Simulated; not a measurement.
The numbers below are computed, except where a source is named.
Hf3+, configuration [Xe] 4f14 5d1 (the NIST ground configuration).

Code: a radial shooting solver on a logarithmic mesh with Libxc functionals. Model: Dirac Kohn-Sham, PBE, spin-unpolarised, spherical densities, point nucleus; open shells fill j = l - 1/2 first.

Energy parts (Ry):
part                       energy
total                 -30192.1703
kinetic                33780.8095
electron-nucleus      -75062.8987
Hartree                11707.9215
exchange-correlation    -618.0026

Orbitals (lengths in bohr, moments of r in powers of bohr; r(90%) holds 90 % of the orbital's charge):
orbital	occ.	eigenvalue (Ry)	r(90%)	small-component weight
1s1/2	2	-4794.212	0.0345	7.34e-02
2s1/2	2	-821.0184	0.125	1.65e-02
2p1/2	2	-784.1469	0.110	1.66e-02
2p3/2	4	-696.5391	0.120	1.51e-02
3s1/2	2	-188.5997	0.306	5.41e-03
3p1/2	2	-172.2709	0.298	5.35e-03
3p3/2	4	-153.4956	0.318	4.92e-03
3d3/2	4	-125.8930	0.290	4.80e-03
3d5/2	6	-121.7986	0.296	4.68e-03
4s1/2	2	-39.59005	0.673	1.76e-03
4p1/2	2	-32.90264	0.691	1.68e-03
4p3/2	4	-28.60741	0.739	1.51e-03
4d3/2	4	-17.62653	0.794	1.32e-03
4d5/2	6	-16.84014	0.812	1.27e-03
4f5/2	6	-3.30119	1.13	8.46e-04
4f7/2	8	-3.17269	1.15	8.25e-04
5s1/2	2	-6.90639	1.63	3.73e-04
5p1/2	2	-5.00295	1.83	3.02e-04
5p3/2	4	-4.41876	1.98	2.61e-04
5d3/2	1	-2.01735	2.92	1.27e-04
5d5/2	0	-1.96639	2.99	1.21e-04
6s1/2	0	-1.90336	3.96	7.06e-05
6p1/2	0	-1.47904	4.59	5.47e-05
6p3/2	0	-1.38990	4.84	5.05e-05

The highest occupied level is 5d3/2 at -27.447 eV. For comparison, the ionisation energy in NIST's Atomic Spectra Database is 33.37 eV (semi-empirical). In exact Kohn-Sham theory the highest level is minus the ionisation energy, but local and semilocal functionals leave it too shallow, through self-interaction and a potential that decays too fast; potentials with the right tail come closer.

Beside tabulated values, note that spin-unpolarised runs miss the spin-polarisation part of the exchange energy of open shells.

Timing: the run behind this needed 0.27 s of wall time on one thread (processor not recorded).
